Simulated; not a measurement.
A nudged elastic band was laid between two geometries of C2H6AlCl + H2 (12 atoms, charge 0, multiplicity 1).

The calculation used RKS revPBE/def2-SVP.

```json
{
  "movable images": "5",
  "climbing image": "yes",
  "spring": "5.0 eV/Å²",
  "optimiser": "quadratic models (default)",
  "start path": "through a guess of the saddle point",
  "force threshold": "0.05 eV/Å",
  "iteration limit": "60",
  "end points": "relaxed"
}
```

Image 0:

```xyz
12
Properties=species:S:1:pos:R:3
Al 0.025 0.897 -0.595
H -0.008 -0.408 2.123
C 1.762 0.046 -0.963
H 1.705 -1.063 -0.930
H 2.111 0.321 -1.984
H 2.550 0.378 -0.256
C -1.740 0.108 -0.970
H -1.745 -0.995 -0.831
H -2.542 0.545 -0.339
H -2.024 0.298 -2.030
Cl 0.063 2.917 0.142
H 0.004 0.337 2.299
```

Image 6:

```xyz
12
Properties=species:S:1:pos:R:3
Al 0.016 0.919 -0.608
H 0.028 -0.498 2.310
C 1.747 0.080 -1.025
H 1.691 -1.029 -1.009
H 2.073 0.369 -2.049
H 2.551 0.401 -0.330
C -1.743 0.133 -1.014
H -1.849 -0.870 -0.544
H -2.588 0.763 -0.671
H -1.860 -0.023 -2.110
Cl 0.060 2.878 0.277
H 0.034 0.257 2.439
```

What changes between the two ends?

No bond is made or broken.

Give the energies along the band, and the barrier.

The run converged. The highest image is number 3 of 0 to 6, 0.0 kcal/mol above the ends, which have the same energy within 2 meV. The top lies less than 8 meV above the higher end, about what the thresholds resolve: the motion is nearly free. A vibrational analysis at the climbing image gives no mode beyond 40i cm⁻¹: the surface is too flat there to confirm a saddle point.

```
image  path coordinate (Å)  energy (kcal/mol)
    0                 0.00                0.0
    1                 0.25                0.0
    2                 0.50                0.0
    3                 0.77                0.0
    4                 1.29                0.0
    5                 1.80                0.0
    6                 2.30                0.0
```

What is the geometry of the highest image?


```xyz
12
Properties=species:S:1:pos:R:3
Al 0.025 0.876 -0.639
H -0.020 -0.356 2.162
C 1.776 0.032 -0.950
H 1.701 -1.065 -1.106
H 2.262 0.464 -1.853
H 2.471 0.215 -0.103
C -1.744 0.087 -0.990
H -1.697 -1.007 -1.174
H -2.443 0.265 -0.145
H -2.209 0.556 -1.885
Cl 0.050 2.919 0.035
H -0.013 0.395 2.314
```

Time of the run: 2.4 min on 2 threads of Arm Neoverse V2 (shared host), peak memory 0.14 GiB.
